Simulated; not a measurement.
Results of a calculation; reference values are marked as such.
Neutral indium, configuration [Kr] 4d10 5s1 5p(1/2: 2, 3/2: 0) (not the ground configuration). Level of theory: Dirac Kohn-Sham, PBE, spin-unpolarised, spherical densities, finite nucleus; Fermi nuclear charge, rms radius 4.6156 fm (a radial shooting solver on a logarithmic mesh with Libxc functionals).

Normalised radial functions P(r) = r R(r) (large component), r in bohr:

```
   r/bohr * 4p1/2, o 5s1/2, + 5p3/2 (the largest magnitude, 1.2, reaches the edge; | marks zero, & curves that meet)
 0.002919                             &o
 0.003925                             &o
 0.005277                             +&
 0.007152                             +*o
 0.009615                             +*o
  0.01293                             + &
  0.01752                             |+o*
  0.02356                             |&   *
  0.03167                             |&     *
  0.04292                            o| +      *
  0.05771                           o | +       *
  0.07758                          o  | +      *
   0.1051                          o  |+   *
   0.1414                          *  &
   0.1901                  *        + |  o
   0.2576              *           +  |    o
   0.3463                     *     + |  o
   0.4656                          o  | +     *
    0.631                      o      |    +                 *
   0.8484                        o    |   +                      *
    1.141                             +  o                *
    1.546                       +     |        *  o
    2.078                  +          |  *            o
    2.794                +            |*            o
    3.787                  +          *       o
    5.092                     +       *   o
    6.846                         +   *o
    9.278                            +&
    12.47                             &
```

4p1/2: eigenvalue -84.052 eV, 2 radial nodes at r = 0.129, 0.409 bohr, <r> = 0.901 bohr, 90 % of the charge inside 1.33 bohr. 5s1/2: eigenvalue -8.998 eV, 4 radial nodes at r = 0.0372, 0.148, 0.401, 1.02 bohr, <r> = 2.57 bohr, 90 % of the charge inside 3.84 bohr. 5p3/2 (empty): eigenvalue -2.971 eV, 3 radial nodes at r = 0.133, 0.411, 1.15 bohr, <r> = 3.63 bohr, 90 % of the charge inside 5.64 bohr.

Timing: the run behind this took 0.15 s on one thread (processor not recorded).
